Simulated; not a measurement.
Results of a calculation; reference values are marked as such.
Problem. Ionisation of the neptunium ion Np4+, [Rn] 5f3, to [Rn] 5f2 as the strength of local exchange is varied. Code: a radial shooting solver on a logarithmic mesh with Libxc functionals. Model: Dirac Kohn-Sham, Slater X-alpha exchange (alpha = 2/3 is LDA exchange), no correlation, spin-unpolarised, spherical densities, point nucleus; open shells fill j = l - 1/2 first.

| alpha | E(Np4+) (hartree) | exchange (hartree) | IE (eV) | -e of the level emptied (eV) | <r> of it (bohr) |
|---|---|---|---|---|---|
| 0.653 | -28843.1957 | -453.1478 | 47.569 | 39.830 (5f5/2) | 1.276 |
| 0.659 | -28847.3596 | -457.3770 | 47.734 | 39.985 (5f5/2) | 1.274 |
| 0.667 | -28852.9126 | -463.0178 | 47.954 | 40.192 (5f5/2) | 1.272 |
| 0.687 | -28866.7995 | -477.1290 | 48.507 | 40.713 (5f5/2) | 1.267 |
| 0.897 | -29013.0118 | -626.0944 | 54.512 | 46.389 (5f5/2) | 1.214 |
| 0.903 | -29017.2001 | -630.3720 | 54.689 | 46.556 (5f5/2) | 1.212 |
| 0.955 | -29053.5229 | -667.4938 | 56.234 | 48.023 (5f5/2) | 1.200 |
| x | -28910.5865 | -521.6657 | 50.271 | 42.375 (5f5/2) | 1.250 |

Which alpha was used in the last row?

Solution. alpha = 0.75. NIST Atomic Spectra Database: 48 +/- 1.9 eV (theoretical). The Delta-SCF value meets it near alpha = 0.67. Spin polarisation and multiplet splitting are left out, so open shells lie too high by an amount that depends on their filling.

Beside tabulated values, note that spin-unpolarised runs miss the spin-polarisation part of the exchange energy of open shells.

Cost: 16 timed runs behind this needed 0.21 to 0.26 s of wall time each (median 0.22 s), on one thread (processor not recorded).
